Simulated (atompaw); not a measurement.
## Building the PAW (atompaw) potential for Cr (Z = 24) (PBEsol, scalar-relativistic).

```json
{"Element": "Cr", "Generator": "atompaw 4.2.0.5", "Type": "PAW", "Functional": "PBEsol", "Relativity": "scalar-relativistic", "Frozen core": "[Ar]", "Valence charge": "6", "Reference configuration": "3d5 4s0.75 4p0.25", "Partial waves": "4s (bound): rc 2.60 bohr; 4s channel at 1 Ry: rc 2.60 bohr; 4p (bound): rc 3.00 bohr; 4p channel at 0.85 Ry: rc 3.00 bohr; 3d (bound): rc 1.90 bohr; 3d channel at 3.45 Ry: rc 1.90 bohr", "Local potential": "bessel scheme, radius 2.50 bohr", "Core correction": "smooth core density matched at 2.50 bohr", "Augmentation charge": "besselshape compensation charge, radius 3.00 bohr; PAW radius 3.00 bohr; waves and projectors: custom rrkj vanderbiltortho"}
```

(1) Estimate the cutoffs (Ry, on a coarse ladder) from which the occupation-weighted sum of valence levels, in a spherical-Bessel basis at the reference potential, stays within 10 and 1 mRy of its value at 400 Ry.

(2) Does the potential have ghost states?

(3) Is the overlap operator S = 1 + Σ q|β⟩⟨β| positive definite (Bessel basis up to 400 Ry)?

(4) Which valence shell sets the plane-wave cutoff?

## Answers

(1) 30 Ry and 45 Ry.

(2) No extra level below or beside the all-electron valence levels (s, p, d, f tested).

(3) Yes: its lowest eigenvalue is 0.44 (s channel).

(4) 3d: its level needs 30 Ry to come within 1 mRy, against 6 Ry for 4s.

Timing: the atompaw run behind this took 7.2 s (wall time) on one thread (processor not recorded).
